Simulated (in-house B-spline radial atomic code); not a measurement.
Ionising the uranium ion U²⁺ with different functionals

Computed with a radial B-spline atomic code at the basis-set limit: scalar-relativistic (spin-free X2C) Hamiltonian, Fermi nucleus of rms radius 5.8571 fm, spin-polarised at highest spin, spherical fractional occupations for the functionals, and exact exchange of hybrids averaged over the configuration. The ionisation energy is the difference of two self-consistent energies, [Rn] 5f4 → [Rn] 5f3, without Breit or QED terms; ε is the level of the shell that loses the electron (its least bound occupied spin orbital). There is no spin-orbit coupling in this Hamiltonian.

```json
{"method": "PBE0", "rung": "global hybrid", "ΔSCF (eV)": "19.60", "-ε(5f) (eV)": "15.53"}
{"method": "B3LYP", "rung": "global hybrid", "ΔSCF (eV)": "19.63", "-ε(5f) (eV)": "15.18"}
{"method": "TPSSh", "rung": "global hybrid", "ΔSCF (eV)": "19.71", "-ε(5f) (eV)": "14.48"}
{"method": "BHandHLYP", "rung": "global hybrid", "ΔSCF (eV)": "18.94", "-ε(5f) (eV)": "16.84"}
{"method": "r2SCAN0", "rung": "global hybrid", "ΔSCF (eV)": "19.46", "-ε(5f) (eV)": "15.41"}
{"method": "B97-1", "rung": "global hybrid", "ΔSCF (eV)": "19.57", "-ε(5f) (eV)": "15.18"}
{"method": "HSE06", "rung": "range-separated hybrid", "ΔSCF (eV)": "?", "-ε(5f) (eV)": "?"}
{"method": "wB97X", "rung": "range-separated hybrid", "ΔSCF (eV)": "19.33", "-ε(5f) (eV)": "17.86"}
{"method": "CAM-B3LYP", "rung": "range-separated hybrid", "ΔSCF (eV)": "19.46", "-ε(5f) (eV)": "16.88"}
{"method": "LC-wPBE", "rung": "range-separated hybrid", "ΔSCF (eV)": "?", "-ε(5f) (eV)": "?"}
```

Problem. What does LC-wPBE give?

Solution. ΔSCF 19.50 eV, and -ε(5f) = 18.28 eV.

Problem. What does HSE06 give?

Solution. ΔSCF 19.58 eV, and -ε(5f) = 15.11 eV.

Problem. Among the functionals, which spreads more, the ΔSCF values or the orbital energies?

Solution. The orbital energies: ΔSCF values span about 0.78 eV and the orbital energies 3.80 eV; here energy differences depend much less on the functional than eigenvalues do.

Problem. How do they compare with the NIST value?

Solution. NIST lists 19.8 eV ± 0.3 (measured, ground level to ground level). Errors run from -0.86 to -0.09 eV; TPSSh is closest (-0.09 eV), though others lie within the uncertainty of it, and part of that can be cancellation, since the calculations leave out spin-orbit coupling, Breit-QED terms, multiplet and fine-structure energies.

Run times: 10 timed runs behind this took 1.5 to 12 s of wall time each (median 1.8 s), on one thread (processor not recorded).
